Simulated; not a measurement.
Question: Valence configurations of the rutherfordium ion Rf+ (all share [Rn]). All-electron calculation, Dirac Kohn-Sham, PBE, spin-unpolarised, spherical densities, point nucleus; open shells are shared between the two j in proportion to 2j + 1. Program: a radial shooting solver on a logarithmic mesh with Libxc functionals. Order these by energy: 5f14 6d1 7s2; 5f12 6d3 7s2; 5f14 6d1 7p2; 5f14 7s1 7p2; 5f14 6d2 7s1; 5f14 7s2 7p1; 5f14 6d1 7s1 7p1; 5f14 6d3; 5f12 6d1 7s1 7p3; 5f13 6d1 7s2 7p1.

Answer: From the lowest, in eV above it: 5f14 6d1 7s2 0.000; 5f14 6d2 7s1 3.230; 5f14 7s2 7p1 3.361; 5f14 6d1 7s1 7p1 6.070; 5f14 6d3 6.659; 5f14 7s1 7p2 9.954; 5f14 6d1 7p2 12.366; 5f13 6d1 7s2 7p1 22.519; 5f12 6d3 7s2 40.258; 5f12 6d1 7s1 7p3 60.640. NIST lists [Rn] 5f14 6d1 7s2 as the ground configuration; this level of theory agrees among the configurations tried. The energies are those of spherical spin-averaged densities, not of single terms.

Timing: 10 timed runs behind this needed 0.23 to 0.28 s of wall time each (median 0.26 s), on one thread (processor not recorded).
